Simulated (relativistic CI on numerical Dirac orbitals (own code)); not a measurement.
# Radial parameters of Ds13+

Calculated at this level of theory: Dirac-Coulomb-Breit CI, separate exchange-only KLI orbitals for each configuration, model QED, unscaled Slater integrals (own radial code, finite nucleus).

Slater integrals F^k, G^k are unscaled and averaged over j, outside the closed core [Xe] 4f14; ζ comes from projecting the Hamiltonian with its Breit term on Σ l·s of the shell.

- 5d¹⁰5f¹¹6s²6p⁶: F^2(5f,5f) = 143450, F^4(5f,5f) = 96384, F^6(5f,5f) = 71939, ζ(5f) = 13002 cm⁻¹; <r>(5f) = 0.7096, <r^2>(5f) = 0.5787 (bohr units).
- 5d¹⁰5f¹³6s²6p⁴: ζ(5f) = 12230, F^2(6p,6p) = 97902, F^2(5f,6p) = 88868, G^2(5f,6p) = 44050, G^4(5f,6p) = 35560, ζ(6p) = 252180 cm⁻¹; <r>(5f) = 0.7203, <r^2>(5f) = 0.597, <r>(6p) = 1.093, <r^2>(6p) = 1.33 (bohr units).
- 5d¹⁰5f¹²6s²6p⁵: F^2(5f,5f) = 142340, F^4(5f,5f) = 95564, F^6(5f,5f) = 71290, ζ(5f) = 12615, F^2(5f,6p) = 89264, G^2(5f,6p) = 43793, G^4(5f,6p) = 35453, ζ(6p) = 256180 cm⁻¹; <r>(5f) = 0.7149, <r^2>(5f) = 0.5877, <r>(6p) = 1.086, <r^2>(6p) = 1.315 (bohr units).

Averages of the first 10 configurations, taken without configuration mixing, which lowers the lowest level and can move excited configurations by several eV; other configurations of the list can lie among them:

```csv
Configuration,Parity,States,Average energy above the lowest level (eV)
5d¹⁰5f¹¹6s²6p⁶,odd,364,66.5
5d¹⁰5f¹³6s²6p⁴,odd,210,34.9
5d¹⁰5f¹²6s²6p⁵,odd,546,49.5
5d¹⁰5f¹³6p⁶,odd,14,185.5
5d¹⁰5f¹²6s6p⁶,even,182,125.0
5d¹⁰5f¹³6s6p⁵,even,168,108.0
5d¹⁰5f¹¹6s6p⁶6d,odd,7280,215.6
5d¹⁰5f¹²6s²6p⁴7s,even,2730,146.8
5d¹⁰5f¹⁰6s²6p⁶6d,even,10010,159.4
5d¹⁰5f¹²6s6p⁵7s,odd,2184,221.8
```

Time and hardware: the calculation behind this took 7.2 s on one thread (processor not recorded).
